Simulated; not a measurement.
All-electron atom: Mn+ in [Ar] 3d5 4s1. Calculated with a radial shooting solver on a logarithmic mesh with Libxc functionals: scalar-relativistic Kohn-Sham, B86b exchange with PBE correlation, spin-polarised, spherical densities, finite nucleus; open shells are filled with parallel spins first; Fermi nuclear charge, rms radius 3.7057 fm.

Unscreened Slater integrals over Kohn-Sham orbitals (cm^-1). They are taken over the spin-up orbitals.

\begin{tabular}{lr}
integral & value \\ \hline
F0(4s,4s) & 72204 \\
F0(4s,3d) & 90222 \\
G2(4s,3d) & 12520 \\
F0(4s,3p) & 92825 \\
G1(4s,3p) & 5815.1 \\
F0(4s,3s) & 93283 \\
G0(4s,3s) & 4120.4 \\
F0(3d,3d) & 175380 \\
F2(3d,3d) & 79657 \\
F4(3d,3d) & 49278 \\
F0(3d,3p) & 194490 \\
F2(3d,3p) & 90630 \\
G1(3d,3p) & 112560 \\
G3(3d,3p) & 67747 \\
F0(3d,3s) & 199280 \\
G2(3d,3s) & 85020 \\
F0(3p,3p) & 219630 \\
F2(3p,3p) & 109790 \\
F0(3p,3s) & 225650 \\
G1(3p,3s) & 149530 \\
F0(3s,3s) & 232260 \\
\end{tabular}

Derived for the open shells (J is the average intra-shell exchange parameter used in DFT+U). 3d: Racah B = F2/49 - 5 F4/441 = 1067 cm^-1, C = 35 F4/441 = 3911 cm^-1, C/B = 3.67, F4/F2 = 0.619, J = (F2 + F4)/14 = 9210 cm^-1.

The calculation behind this took 0.21 s of wall time on one thread (processor not recorded).
